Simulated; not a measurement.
A set of 12 reactions (ligand exchange), with CCSD(T)/CBS values in kJ/mol:

```
                                                                reaction      ΔE
                                 `N[SiH](O)S` + PH₃ → `O[SiH](P)S` + NH₃    42.2
                           `C[SiH](N)[SeH]` + HCl → `C[SiH](N)Cl` + H₂Se   -45.0
           `N[SiH2]N[SiH2]O` + `CC(O)=S` → `CC(=S)O[SiH2]O` + `N[SiH2]N`     0.7
                         `[GeH3][SbH2]` + `C#CO` → `C#C[O][SbH2]` + GeH₄    32.3
      `B[BH][GeH3]` + `[SiH3]N[SiH3]` → `[SiH3][N]([SiH3])[GeH3]` + `BB`    -6.3
                            `B[CH2][GaH2]` + CH₃SH → `C[S][GaH2]` + `BC`   -75.6
`CO[SiH]([SiH3])Cl` + `N[SiH](N)Cl` → `N[SiH](Cl)N[SiH3]` + `CO[SiH2]Cl`   -57.1
                `C#C[SiH2][AlH][Cl]` + H₂S → `C#C[SiH2]S` + `[AlH2][Cl]`   -48.9
         `ClC[SiH2]Cl` + `N[Si](O)(O)F` → `O[Si](O)(F)N[SiH2]Cl` + `CCl`   -72.7
                   `BB(C)OC` + `C[Si](O)(O)O` → `BO[Si](C)(O)O` + `CBOC`  -167.2
     `C#[C][Ge]([F])([F])[O]C` + HCl → `C#[C][Ge]([F])([F])[Cl]` + CH₃OH   -19.4
                          `N[Si](F)(F)F` + CH₃OH → `CO[Si](F)(F)F` + NH₃   -42.9
```

Computed with an electronic-structure code on PBE0-D4/def2-TZVP structures; ΔE is electronic, products minus reactants. CBS: MP2 limit from def2 TZ/QZ plus the TZ coupled-cluster correction, frozen cores. This one scheme is used for every species. DFT in def2-TZVPP. B3LYP here is the variant with VWN-RPA as its local correlation; programs differ in this. def2 core potentials past Kr. For Ga, Ge, Sb, Se outer-core shells are correlated without core-valence functions, which leaves a few kJ/mol of doubt a bond. Scalar relativity is left out up to krypton. Each species was taken in one conformer, which may not be the lowest.

Give the mean, mean absolute and largest difference (level minus CCSD(T)/CBS, kJ/mol) for: PBE-D4, ωB97X-V, ωB97M-V, B2PLYP, r2SCAN, PBE0, B3LYP, HF/def2-TZVPP, SCS-MP2/def2-TZVPP, CCSD(T)/def2-TZVPP, HF/def2-QZVPP, SCS-MP2/def2-QZVPP, HF/CBS(def2), MP2/CBS(def2). (Estimate.)

The program gave:
```tsv
level	mean	mean absolute	largest
PBE-D4	4.6	8.8	21.4
ωB97X-V	-0.4	2.4	-6.0
ωB97M-V	-1.0	2.7	-5.7
B2PLYP	-1.3	2.8	-6.1
r2SCAN	0.7	4.1	12.0
PBE0	4.4	8.1	16.6
B3LYP	0.3	5.0	12.9
HF/def2-TZVPP	-5.9	9.5	21.3
SCS-MP2/def2-TZVPP	-3.4	5.1	-11.5
CCSD(T)/def2-TZVPP	0.2	1.8	3.1
HF/def2-QZVPP	-6.7	10.3	22.1
SCS-MP2/def2-QZVPP	-3.8	4.8	-10.4
HF/CBS(def2)	-6.8	10.5	22.2
MP2/CBS(def2)	-2.5	3.0	-10.5
```

The largest T1 diagnostic in the set is 0.017, for `CC(O)=S` (customary mark 0.02).

CCSD(T)/CBS is a level of theory with its own doubt, and the functionals carry their triple-zeta basis error, so these figures describe this set and don't rank the functionals.

Wall-clock times of runs on species here (2 to 13 atoms): PBE-D4/def2-TZVPP single point (45 runs), 0.2 to 10 s each on 2 to 4 threads, plus one NVIDIA H100 GPU for 4 of the runs; B97M-V/def2-TZVPP single point (38 runs), 0.55 to 16 s each on 2 to 4 threads, plus one NVIDIA H100 GPU for one of the runs; MP2/def2-QZVPP single point (29 runs), 3.2 to 42 s each on 2 to 4 threads, plus one NVIDIA H100 GPU for 4 of the runs; PBE0-D4/def2-TZVP vibrational analysis (37 runs), 1.5 s to 4 min each on 2 to 4 threads, plus one NVIDIA H100 GPU for 2 of the runs. They ran on various AMD EPYC, Arm Neoverse and Intel Xeon processors (where recorded). Some hosts and some GPUs were shared, and the program was a development build.
